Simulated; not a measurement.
Reaction (formal exchange of groups at the In–S bond): `[F][InH][SH]` + `N#COCO` → `N#C[O][InH][F]` + `OCS`

Calculated with an electronic-structure code (gas phase, PBE0-D4/def2-TZVP geometries, no zero-point term in ΔE). CCSD(T)/CBS is the MP2 limit (def2-TZVPP, def2-QZVPP) plus CCSD(T) − MP2 in def2-TZVPP, frozen cores. DFT in def2-TZVPP. HSE06 is defined as in plane-wave codes. def2 core potentials past Kr. For In outer-core shells are correlated without core-valence functions, which leaves a few kJ/mol of doubt a bond. One conformer a species, not always the lowest.

| level | ΔE (kcal/mol) | difference from CCSD(T)/CBS |
| --- | --- | --- |
| revPBE-D4 | 8.1 | 0.3 |
| r2SCAN0-D4 | 10.1 | 2.3 |
| ωB97M-V | 9.3 | 1.5 |
| PBE-QIDH | 9.5 | 1.7 |
| r2SCAN | 9.6 | 1.8 |
| r2SCANh | 9.8 | 2.0 |
| HSE06 | 10.2 | 2.4 |
| BHLYP | 9.7 | 1.9 |
| CAM-B3LYP | 9.2 | 1.4 |
| HF/def2-SVP | 12.9 | 5.1 |
| CCSD(T)/def2-SVP | 10.8 | 3.0 |
| MP2/def2-TZVPP | 8.5 | 0.7 |
| CCSD(T)/def2-TZVPP | 9.0 | 1.2 |
| SCS-MP2/def2-QZVPP | 7.2 | -0.6 |
| MP2/CBS(def2) | 7.3 | -0.5 |
| CCSD/CBS(def2) | 7.8 | 0.0 |
| CCSD(T)/CBS | 7.8 | 0 |

Largest T1 diagnostic among the species: 0.017.

From BLYP to BHLYP (50 % exact exchange), in def2-TZVPP and without D4, ΔE moves by +1.1 kcal/mol. At CCSD(T), def2-SVP lies +3.0 kcal/mol from the extrapolated value and def2-TZVPP +1.2 kcal/mol.

CCSD(T)/CBS has its own doubt, a few kJ/mol and more with outer-core shells, so smaller differences from it don't rank the levels.

Wall times of runs on species here (5 to 8 atoms): revPBE-D4/def2-TZVPP single point (4 runs), 0.95 to 2.6 s each; PBE0-D4/def2-TZVP vibrational analysis (4 runs), 35 s to 2.2 min each. They ran on 2 threads of various AMD EPYC, Arm Neoverse and Intel Xeon processors. The hosts were shared with other jobs. The program was a development build.
